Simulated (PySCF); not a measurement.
Level of theory: PySCF, delta-SCF UKS SCAN, pcX-2 on the ionised atom, pcseg-1 elsewhere, spin-free X2C. Geometries: PBE0-D3(BJ)/def2-SVP; isolated species, one conformer each. Kα1 is taken as the energy difference of the 1s-hole and 2p3/2-hole states at the ground state's geometry. Spin–orbit coupling isn't in the SCF: each 2p doublet comes from a relaxed spin-free hole plus a matrix of the shell (mean-field spin–orbit coupling and the ground-state 2p splitting), with 2p3/2 averaged over its two sublevels.

```csv
site,Si 2p3/2 (eV)
Si2 in `[SiH3:1][SiH:2]([SiH3:3])[CH2:4][Cl:5]`,106.33
Si4 in `[CH3:1][SiH2:2][Si@H:3]([SiH3:4])[Cl:5]`,106.63
Si4 in `[CH3:1][SiH2:2][SiH2:3][SiH2:4][Cl:5]`,107.43
silicon in `[SiH3]C([SiH3])([SiH3])Cl`,106.99
```

Problem. What are the Si 1s binding energies, and the Kα1 emission energies that follow?

Solution. 
```tsv
site	bonded to	1s (eV)	2p3/2 (eV)	Kα1 = 1s − 2p3/2 (eV)
Si2 in `[SiH3:1][SiH:2]([SiH3:3])[CH2:4][Cl:5]`	C, H and 2 Si	1846.01	106.33	1739.68
Si4 in `[CH3:1][SiH2:2][Si@H:3]([SiH3:4])[Cl:5]`	3 H and Si	1846.32	106.63	1739.69
silicon in `[SiH3]C([SiH3])([SiH3])Cl`	C and 3 H	1846.77	106.99	1739.78
Si4 in `[CH3:1][SiH2:2][SiH2:3][SiH2:4][Cl:5]`	Cl, 2 H and Si	1847.25	107.43	1739.82
```

Ranges: 1s 1.24 eV, 2p3/2 1.10 eV, Kα1 0.14 eV. A straight-line fit of 1s on 2p3/2 has slope 1.14.

Run times: 4 timed runs behind this (inputs of 14 atoms) took 33 to 85 s of wall time each, on one thread of various Arm Neoverse processors. The hosts were shared with other jobs, which can slow a run.
